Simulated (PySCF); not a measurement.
One of the candidates below gave these computed data.

All candidates are C3H7FN2Si2.

| technique | computed result |
| --- | --- |
| 1H NMR | chemical shifts (computed TMS as zero) by class: 7.72 (1 H), 5.33 (3 H), 4.61 (3 H) ppm [GIAO PBE0/pcSseg-1] |
| Dipole | 2.12 D [CAM-B3LYP/def2-SVPD] |
| 13C NMR | chemical shifts (computed TMS as zero) by class: 171.7 (1 C), 134.8 (1 C), 125.1 (1 C) ppm [GIAO PBE0/pcSseg-1] |
| Polarisability | 98.1 au [CAM-B3LYP/def2-SVPD] |
| NMR, other nuclei | isotropic shieldings of nuclei other than C and H, by class: -109 (1 N), 46 (1 N), 347 (1 F), 392 (1 Si), 445 (1 Si) ppm [GIAO PBE0/pcSseg-1] |
| Rotational structure | rotational constants A, B, C: 1.895, 1.277, 0.777 GHz [GFN2-xTB] |
| UV, first state | lowest singlet excitation: 6.07 eV (204 nm, f = 0.187) [TDDFT CAM-B3LYP/def2-SVPD] |

The electronic properties come from PySCF, for the isolated species, density fitting. Levels stand in brackets. Geometry: GFN2-xTB; no solvent, vibrations or thermal averaging. NMR values are class means; diastereotopic atoms form classes of their own.

Question: Which candidate is it?
A. `Fc1cc([SiH3])n([SiH3])n1`
B. `Fc1cnn([SiH3])c1[SiH3]`
C. `N#C/C=C\N([SiH3])[SiH2]F`

Answer: B. It is `Fc1cnn([SiH3])c1[SiH3]`. Numbering: `[F:1][c:2]1[cH:3][n:4][n:5]([SiH3:6])[c:7]1[SiH3:8]`. Its formula, C3H7FN2Si2, gives 3 degrees of unsaturation: 1 ring and 2 π bonds in the structure found (Kekulé form). 3 carbons fall into 3 classes; from least to most shielded: aromatic C–F carbon [C2] (171.7 ppm), aromatic CH next to a ring nitrogen [C3] (134.8 ppm), substituted aromatic carbon [C7] (125.1 ppm). Hydrogen classes from least to most shielded: 1 H on an aromatic CH next to a ring nitrogen, C3 (7.72 ppm), 3 H on an SiH3 silicon, Si6 (5.33 ppm), 3 H on an SiH3 silicon, Si8 (4.61 ppm). The other shieldings belong to: -109 ppm, pyridine-type nitrogen [N4]; 46 ppm, pyrrole-type nitrogen [N5]; 347 ppm, aryl fluorine [F1]; 392 ppm, SiH3 silicon [Si6]; 445 ppm, SiH3 silicon [Si8]. By its constants the optimised geometry is an asymmetric top.

The others, at the same levels:
- `Fc1cc([SiH3])n([SiH3])n1` fails: its computed 13C shifts are 177.0 (1 C), 143.3 (1 C), 110.9 (1 C) ppm, 1H shifts are 6.34 (1 H), 5.26 (3 H), 4.56 (3 H) ppm and smallest rotational constant is 0.722 GHz (against 0.777 GHz).
- `N#C/C=C\N([SiH3])[SiH2]F` fails: its computed 13C shifts are 154.0 (1 C), 125.9 (1 C), 76.3 (1 C) ppm, 1H shifts are 6.64 (1 H), 5.17 (3 H), 5.12 (2 H), 4.50 (1 H) ppm and lowest singlet excitation is 5.37 eV (231 nm, f = 0.352) (against 6.07 eV).

Each candidate is one conformer, not necessarily the lowest. Dipoles, sizes and rotational constants follow the conformer. The torsions of the flexible species, by atom-mapped SMILES:
- `[N:1]#[C:2]/[CH:3]=[CH:4]\[N:5]([SiH3:6])[SiH2:7][F:8]`: C3–C4–N5–Si6 0°, C4–N5–Si7–F8 0°

Cost: 6 timed runs behind this (inputs of 15 atoms) took 27 s to 2.8 min of wall time each (median 74 s), on one thread of various AMD EPYC, Arm Neoverse and Intel Xeon processors. For example: PBE0/pcSseg-1 NMR shielding (3 runs), 27 to 53 s each; TDDFT CAM-B3LYP/def2-SVPD (2 runs), 1.9 to 2.8 min each. The times give a sense of scale, and aren't a controlled comparison. The hosts were shared with other jobs, which can slow a run.
